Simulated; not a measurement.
# Abstraction of Cl: NbCl5 + GeH(CH3)Cl → NbCl4 + GeH(CH3)Cl2

Gas-phase species: NbCl5 (niobium pentachloride) `[Cl][Nb]([Cl])([Cl])([Cl])[Cl]`, singlet; GeH(CH3)Cl, doublet; NbCl4 `[Cl][Nb]([Cl])([Cl])[Cl]`, doublet; GeH(CH3)Cl2, singlet. A radical takes Cl: the energy is the difference in strength between the Nb–Cl bond broken and the Ge–Cl bond made.

Shapes, held fixed at every level: PBE0-D4/def2-TZVP. Programs: an electronic-structure code. The zero-point and thermal change to 298 K, harmonic and unscaled (PBE0-D4/def2-TZVP), is +2.7 kJ/mol.

| level | kind | ΔH(298 K) (kJ/mol) | less CCSD(T)/def2-TZVPP |
| --- | --- | --- | --- |
| MP2/def2-TZVPP | perturbation theory | -101.5 | +36.7 |
| HF/def2-SVP | Hartree–Fock | -240.2 | -102.0 |
| PBE-D4/def2-TZVPP | GGA | -87.9 | +50.3 |
| wB97M-V/def2-TZVPP | range-separated hybrid | -146.1 | -7.9 |
| CCSD(T)/def2-SVP | coupled cluster or CI | -125.1 | +13.1 |
| CCSD/def2-TZVPP | coupled cluster or CI | -168.0 | -29.8 |
| CCSD(T)/def2-TZVPP | coupled cluster or CI | -138.2 | 0.0 |

The highest level, CCSD(T)/def2-TZVPP, gives ΔH(298 K) = -138.2 kJ/mol; the levels span -240.2 to -87.9. The column of differences is taken from that level and isn't an error. No measured value is set beside it here. Open shells run unrestricted. For atoms past krypton def2 sets carry core potentials with scalar relativity. Relativity is left out for Ge. Outer-core shells of Ge, Nb are correlated, in sets that cover them unevenly.

Run times: 20 timed runs behind this (inputs of 5 to 8 atoms) took 0.8 s to 2.9 min of wall time each (median 20 s), on 2 to 4 threads of AMD EPYC 7R13 or AMD EPYC 9R45 (where recorded), plus one NVIDIA H100 GPU for 6 of the runs. Some hosts and some GPUs were shared with other jobs. The program was a development build.
